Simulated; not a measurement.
```xyz
6

O     0.339   -2.512    0.857
C     0.212   -1.492    0.327
N     0.092   -0.475   -0.303
B    -0.124    0.913   -0.292
Cl   -0.351    1.781    1.210
Cl   -0.168    1.785   -1.800
```

The species carries charge 0 and has multiplicity 1.

**Question.** List the CAM-B3LYP/def2-TZVPP orbital energies in eV. (Estimate.)

**Answer.** The program gave: Occupied: -2765.04, -2764.98, -524.75, -392.86, -283.73, -259.83, -259.77, -198.88, -198.82, -198.76, -198.71, -198.70, -198.65, -189.39, -33.51, -28.96, -26.12, -25.19, -19.98, -16.72, -15.82, -15.78, -15.27, -13.97, -12.87, -11.62, -11.12, -11.12, -10.92, -10.45. Lowest empty: -0.72, 1.10, 1.63, 2.77, 2.99, 3.31, 3.70, 4.24.
